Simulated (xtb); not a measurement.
xtb input:

```bash
xtb mol.xyz --gfn 2 --sp --chrg 0 --uhf 1
```
mol.xyz:
```
4

Si     1.53523423    -1.06890713     0.05862114
I     -0.46260465     0.35472738    -0.01782576
H      1.47008769    -1.91189127     1.27975967
H      1.55467962    -1.92396005    -1.15569020
```

### Question
Predict the final energy.

### Answer
-6.54426 Eh (GFN2-xTB).
